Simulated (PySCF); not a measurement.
Job file and geometry (Å, from PBE0-D3(BJ)/def2-SVP) of an NMR shielding run on SMILES C/N=[CH]\[GeH]1[CH2]CCC[CH2]1, C7H15GeN, GIAO PBE0/pcSseg-1 NMR shielding, non-relativistic, gas phase in PySCF 2.14.0, density-fitted response routines; density fitting, a coarse starting grid and PySCF grid level 2 are the driver's defaults:

```
$ OMP_NUM_THREADS=1 python probes_run.py task.json out

{"job": {"kind": "nmr", "xc": "PBE0", "basis": "pcSseg-1"}, "charge": 0, "multiplicity": 1}
C      3.643489     0.243655    -0.400884
N      3.315386    -1.117188    -0.095792
C      2.148220    -1.425017     0.289911
Ge     0.564454    -0.261450     0.561646
C     -0.148525     0.515170    -1.095493
C     -1.587564     0.989167    -0.880018
C     -2.540160    -0.092217    -0.366692
C     -2.252279    -0.596162     1.048947
C     -0.932516    -1.357513     1.193372
H      3.984297     0.307097    -1.447347
H      4.497692     0.559048     0.220203
H      2.817571     0.969451    -0.255591
H      1.976961    -2.497881     0.498956
H      0.859927     0.865335     1.580961
H      0.493294     1.334576    -1.454209
H     -0.118431    -0.271939    -1.868577
H     -1.596092     1.835304    -0.168551
H     -1.985867     1.393453    -1.826925
H     -2.527571    -0.948486    -1.066748
H     -3.568430     0.303976    -0.395331
H     -3.087714    -1.240552     1.373490
H     -2.258463     0.267286     1.739400
H     -0.955572    -2.272271     0.574888
H     -0.772636    -1.683304     2.233021
```

Problem. Write the output of this run.

Solution. 
```
coarse grid: 85880 points
cycle   1  E = -2406.4868394230  dE =  1.318e-01  |g| = 9.514e-01  |ddm| = 4.357e+00
cycle   2  E = -2406.4214223829  dE =  6.542e-02  |g| = 1.063e+00  |ddm| = 1.248e+00
cycle   3  E = -2406.5773354023  dE = -1.559e-01  |g| = 1.936e-01  |ddm| = 8.383e-01
cycle   4  E = -2406.5838287497  dE = -6.493e-03  |g| = 9.794e-02  |ddm| = 1.814e-01
cycle   5  E = -2406.5857527238  dE = -1.924e-03  |g| = 1.344e-02  |ddm| = 7.012e-02
cycle   6  E = -2406.5857948186  dE = -4.209e-05  |g| = 4.710e-03  |ddm| = 1.651e-02
cycle   7  E = -2406.5857998510  dE = -5.032e-06  |g| = 8.235e-04  |ddm| = 5.126e-03
final grid: 183072 points
cycle   8  E = -2406.5858310668  dE = -1.716e-07  |g| = 9.358e-04  |ddm| = 4.241e-03
cycle   9  E = -2406.5858309172  dE =  1.497e-07  |g| = 1.256e-03  |ddm| = 2.095e-03
cycle  10  E = -2406.5858312706  dE = -3.534e-07  |g| = 1.274e-04  |ddm| = 1.111e-03
cycle  11  E = -2406.5858312742  dE = -3.562e-09  |g| = 4.885e-05  |ddm| = 1.393e-04
cycle  12  E = -2406.5858312746  dE = -4.648e-10  |g| = 8.312e-06  |ddm| = 3.953e-05
converged SCF energy = -2406.5858312746

GIAO shielding tensors (ppm)
atom      isotropic    diamagn.    paramagn.     s11        s22        s33       span
  0 C      131.942     250.956    -119.014    107.750    117.306    170.770     63.020
  1 N     -194.093     324.814    -518.907   -680.148   -164.624    262.494    942.641
  2 C        5.004     258.643    -253.639   -100.602     13.504    102.110    202.712
  3 Ge    1477.392    2757.392   -1280.000   1416.619   1463.931   1551.626    135.007
  4 C      169.271     251.416     -82.145    155.799    167.879    184.135     28.336
  5 C      156.184     245.873     -89.689    150.705    153.762    164.085     13.380
  6 C      152.732     246.433     -93.701    148.079    154.785    155.333      7.254
  7 C      156.243     245.376     -89.133    150.803    153.812    164.113     13.309
  8 C      172.423     251.696     -79.273    160.260    173.028    183.983     23.723
  9 H       27.388      29.305      -1.917     25.097     26.057     31.011      5.914
 10 H       27.344      27.942      -0.598     24.877     25.669     31.485      6.608
 11 H       28.343      33.236      -4.893     24.811     28.293     31.924      7.114
 12 H       22.881      29.951      -7.070     19.144     20.328     29.171     10.027
 13 H       26.776      30.645      -3.868     20.599     22.886     36.844     16.246
 14 H       30.192      32.198      -2.006     24.421     28.726     37.428     13.008
 15 H       30.545      32.544      -1.999     26.328     29.021     36.286      9.958
 16 H       29.951      30.759      -0.807     26.220     28.313     35.322      9.102
 17 H       29.292      29.190       0.102     23.266     27.706     36.903     13.637
 18 H       30.176      30.177      -0.001     26.831     28.250     35.448      8.618
 19 H       29.665      28.222       1.443     24.209     27.862     36.923     12.713
 20 H       29.217      27.932       1.285     23.243     27.557     36.849     13.606
 21 H       29.885      30.056      -0.171     26.367     27.924     35.364      8.996
 22 H       30.439      31.883      -1.444     26.247     28.330     36.741     10.495
 23 H       30.165      30.730      -0.565     24.837     27.546     38.112     13.275
```

Problem. Turn these shieldings into chemical shifts. Shifts are taken against calculated references (same method and geometry level): TMS for ¹³C (σ = 184.41 ppm) and ¹H (σ = 31.27 ppm); ¹⁵N (σ = 265.67 ppm) against NH3; ⁷³Ge (σ = 1330.28 ppm) vs GeMe4.

Solution. Averaging equivalent atoms: C 2: 179.4; C 0: 52.5; C 6: 31.7; C 5/7: 28.2; C 4/8: 13.6; N 1: 459.8; Ge 3: -147; H 12: 8.39; H 13: 4.49; H 9/10/11: 3.58; H 17/20: 2.01; H 19: 1.60; H 16/21: 1.35; H 18: 1.09; H 14/23: 1.09; H 15/22: 0.77 ppm. Experimental scales use liquid or dissolved standards, which lie at an offset from isolated NH3 (liquid NH3: subtract about 20 ppm). Unscaled 15N shifts of sp2 nitrogen come out 20 to 40 ppm too high even then.

Relativistic effects, spin–orbit coupling among them, are left out; they matter for Ge and for the light atoms bonded to it.

Size and cost of the density-fitted run: 252 basis functions, 110 s wall time on 1 thread of an Arm Neoverse N1, shared host; peak memory 1.4 GiB.
